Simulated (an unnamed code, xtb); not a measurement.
One start, two levels: [Si(Me)2]+ (intended: bonds 6 C–H, 2 C–Si), every atom displaced at random, sigma 0.10 A.

```xyz
9

Si     0.2784     1.0529     1.0237
C     -1.3371     0.7852    -0.0466
H     -2.1904     0.4570     0.7143
H     -1.2911    -0.2320    -0.6496
H     -1.3310     1.4875    -0.6691
C      1.3375    -0.7532     0.0496
H      1.4936    -0.5178    -1.1216
H      0.7368    -1.4738     0.0514
H      2.3033    -0.8056     0.6480
```
Charge +1, spin multiplicity 2.

With GFN2-xTB (xtb 6.7.1) the first stationary point (minimum) lies 279.8 kJ/mol below the start; the intended bonds are there; point group C2.

### Question
What does PBE0/def2-TZVP, unrestricted in the unnamed code give from the same start?

### Answer
The same connectivity: the first stationary point (minimum) lies 328.5 kJ/mol below the start; the intended bonds are there; point group C2.
Bond lengths (Å): Si1–C2 1.833, Si1–C6 1.833, C2–H3 1.090, C2–H4 1.097, C2–H5 1.101, C6–H7 1.097, C6–H8 1.101, C6–H9 1.090; angles (°): C2–Si1–C6 121.1, Si1–C2–H3 113.1, Si1–C2–H4 109.1, Si1–C2–H5 106.8, H3–C2–H4 110.7, H3–C2–H5 108.9, H4–C2–H5 108.0, Si1–C6–H7 109.1, Si1–C6–H8 106.7, Si1–C6–H9 113.1, H7–C6–H8 108.0, H7–C6–H9 110.7, H8–C6–H9 108.9. GFN2-xTB: This xTB method has no spin polarisation; the multiplicity only sets the occupations.
PBE0: <S²> = 0.75. Bonds are judged by distance (1.2 times the sum of covalent radii, 1.32 for bridging hydrogen, 1.5 where pieces are held stiffly; atoms across a flat four-ring of two O, N, S or halogen bridges, and doubly bridged s-block atoms, are not joined).
